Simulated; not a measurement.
Exchange energies: the exact (Fock) value of the Kohn-Sham orbitals and density-functional approximations, as 100 (|E| - |E exact|)/|E exact|, negative where the magnitude is too small. Species: H 1s1; Sr [Kr] 5s2. Method: non-relativistic Kohn-Sham, PBE, spin-polarised, spherical densities, point nucleus; computed with a radial shooting solver on a logarithmic mesh with Libxc functionals. Every spin shell is full or empty, so the densities are truly spherical. Functionals are evaluated on that one density, not self-consistently.

[
 {"functional": "exact (hartree)", "H": "-0.306825", "Sr": "-101.876"},
 {"functional": "LDA", "H": "-14.03", "Sr": "-5.43"},
 {"functional": "PBE", "H": "-1.65", "Sr": "-0.41"},
 {"functional": "RPBE", "H": "+0.06", "Sr": "-0.17"},
 {"functional": "WC", "H": "-3.67", "Sr": "-0.95"},
 {"functional": "SOGGA", "H": "-6.21", "Sr": "-2.50"},
 {"functional": "APBE", "H": "-0.08", "Sr": "+0.41"},
 {"functional": "TPSS", "H": "+0.24", "Sr": "-0.14"},
 {"functional": "revTPSS", "H": "+0.20", "Sr": "-0.83"},
 {"functional": "Tao-Mo", "H": "+0.31", "Sr": "-0.69"}
]

Of two timed runs behind this, the shorter took 0.08 s of wall time and the longer 0.21 s, on one thread (processor not recorded).
